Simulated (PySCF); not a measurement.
## What settings do to a single point of Nd(CN)3

The sound run of Nd(CN)3 (singlet in the valence; each metal's 4f electrons, 3 of them, lie in its core potential, out of spins and levels) uses PySCF 2.14.0, RKS PBE0, Nd lcecp-1-SVP with ECP49, C def2-SVP, N def2-SVP; non-relativistic Hamiltonian with scalar-relativistic core potentials where named; density fitting; no spin-orbit coupling, grid (50, 194), threshold 1e-8 Eh and 55 cycles, at the relaxed geometry:

```xyz
7

Nd    0.0000    0.0000    0.0000
C     2.4092    0.0000    0.0000
N     3.5761    0.0001    0.0000
C    -1.2046    2.0864    0.0000
N    -1.7881    3.0970    0.0000
C    -1.2046   -2.0864    0.0000
N    -1.7880   -3.0970    0.0000
```

There Nd1 has a Mulliken charge of 1.42 e and the dipole about the centre of mass is 0.00 D. Each run below changes one thing and starts from free metal ions and neutral atoms unless it says otherwise; with 55 cycles, smearing, a level shift and second-order steps follow where DIIS fails, and their cycles count. Energy shifts count from the sound run. On f atoms grids over 110 angular points are at least (60, 302).

```csv
change,outcome,cycles,energy shift (eV),largest force component (eV/Å),charge on Nd1 (e),dipole about the centre of mass (D)
threshold 0.0001,converged,5,0.0012,0.04,1.41,0.00
"grid (40, 110)",converged,9,-0.0167,0.02,1.42,0.00
cycle limit 8,converged,8,0.0000,0.00,1.42,0.00
all coordinates × 1.05,converged,9,0.76,5.89,1.52,0.00
```

**Question.** How does the run with this change end: start from a density of up to 30 smeared cycles (not counted)?

**Answer.** outcome converged, cycles 8, energy shift (eV) 0.0000, largest force component (eV/Å) 0.00, charge on Nd1 (e) 1.42, dipole about the centre of mass (D) 0.00.

Forces carry noise of the integration grid, about 0.01 to 0.03 eV/Å.

A frequency check found unstable modes (1, the lowest at -34 cm⁻¹), so the relaxed geometry is a saddle point, or these are noise. An lcecp potential fixes the number of 4f electrons, so in runs with it no electron can move into or out of that shell.

Cost: 7 timed runs behind this (inputs of 7 atoms) took 4.4 to 29 s of wall time each (median 5.3 s), on 2 threads of Arm Neoverse V1. The hosts were shared, so the times are rough.
